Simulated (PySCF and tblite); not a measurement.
The numbers below are computed, except where a source is named.
# Barrier and rate of a rotation

System: C₅H₇ClO₄, numbered as in [CH3:1][O:2][C:3](=[O:4])/[C:5]([Cl:6])=[C:7](\[OH:8])[O:9][CH3:10].

Motion: rotation about the C3–C5 bond (torsion O2–C3–C5–Cl6 from 0° to 180°, rising). The path came from a restrained scan, a climbing-image band and a saddle search at GFN2-xTB; energies are PBE0/pcSseg-1 + D3(BJ)//GFN2-xTB, thermal terms GFN2-xTB. Rates follow Eyring's equation with the number of equivalent paths and no tunnelling. (PySCF 2.14 with density fitting, tblite 0.8.)

```json
{"point": "start", "symmetry": "Cs", "E(GFN2) kcal/mol": "0.0", "E(DFT) kcal/mol": "0.0", "ZPE change kcal/mol": "0.00", "lowest mode cm⁻¹": "64", "dipole D": "1.61"}
{"point": "saddle", "symmetry": "C1", "E(GFN2) kcal/mol": "17.2", "E(DFT) kcal/mol": "25.3", "ZPE change kcal/mol": "-0.32", "lowest mode cm⁻¹": "82i", "dipole D": "3.76"}
{"point": "end", "symmetry": "Cs", "E(GFN2) kcal/mol": "6.9", "E(DFT) kcal/mol": "7.0", "ZPE change kcal/mol": "0.10", "lowest mode cm⁻¹": "53", "dipole D": "5.31"}
```

```json
{"Electronic barrier": "25.3 kcal/mol", "Barrier with zero-point energy": "24.9 kcal/mol", "ΔH‡ (298 K)": "25.0 kcal/mol", "ΔS‡ (298 K, symmetry apart)": "0.7 cal/(mol K)", "Paths": "2 equivalent paths", "End point": "a different minimum", "Mean lifetime of the start against this motion at 298 K": "1.3 days", "Launched as": "`OMP_NUM_THREADS=1 python ens_run.py task.json out`"}
```

```tsv
T/K	ΔG‡ kcal/mol	k s⁻¹	ΔG kcal/mol	k back s⁻¹
150	24.8	4.4×10⁻²⁴	7.0	6.9×10⁻¹⁴
200	24.8	6.8×10⁻¹⁵	7.0	2.8×10⁻⁷
250	24.8	2.3×10⁻⁹	6.9	0.0026
298	24.8	8.6×10⁻⁶	6.9	0.98
350	24.8	0.0049	6.9	94
400	24.8	0.47	6.8	2490
500	24.9	286	6.7	2.5×10⁵
```

ΔG and ΔG‡ leave out symmetry numbers and mirror images; rates count paths: 2 out, 2 back.
